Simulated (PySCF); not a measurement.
CH6O3Si2, SMILES O=CO[SiH2][SiH2]O.

Coordinates come from a PBE0-D3(BJ)/def2-SVP optimisation. This is a generated structure with no PubChem entry under its InChIKey; it may be hypothetical. One conformer was computed; it need not be the lowest.

Two levels are set side by side: PBE/def2-TZVP (PySCF) and HF/def2-TZVP (PySCF). Same geometry, gas phase. Differences are taken from unrounded values.

```
quantity                         HF    PBE  PBE minus HF
---------------------------  ------  -----  ------------
orbital gap (eV)              13.58   4.84         -8.73
highest occupied level (eV)  -10.93  -6.69          4.25
lowest empty level (eV)        2.64  -1.84         -4.49
dipole moment (D)              2.87   2.27         -0.60
mean polarisability (bohr³)    66.5   77.7          11.2
```

Without exact exchange PBE keeps part of each electron's self-repulsion, which lifts occupied levels and narrows the gap. PBE's more diffuse valence density responds more strongly to a field. Differences between two approximate levels are no errors against the true value.

Rough cost on one machine, each run with all the roots and properties that it gave: HF against PBE about 1/3.
